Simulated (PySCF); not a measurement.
The PySCF input:
```python
from pyscf import gto, scf, dft

mol = gto.Mole()
mol.atom = '''
    Sb   -0.000000   -0.000000   -1.344861
    Sb    0.000000    0.000000    1.344861
'''
mol.basis = 'def2-svp'
mol.ecp = {'Sb': 'def2-svp'}
mol.charge = 1
mol.spin = 1
mol.verbose = 4
mol.build()

mf = dft.UKS(mol)
mf.xc = 'pbe0'
mf.kernel()
mf.analyze()
```

**Question.** What does this run give for the nuclear repulsion energy, <S^2>, HOMO energy, number of basis functions, total energy?

**Answer.** 
```
Quantity                           Result
-------------------------  --------------
nuclear repulsion energy      104.0757 Eh
<S^2>                               0.752
HOMO energy                     -11.87 eV
number of basis functions              52
total energy               -480.217222 Ha
```

These values belong to the state on which the SCF converged, which isn't shown to be the lowest.
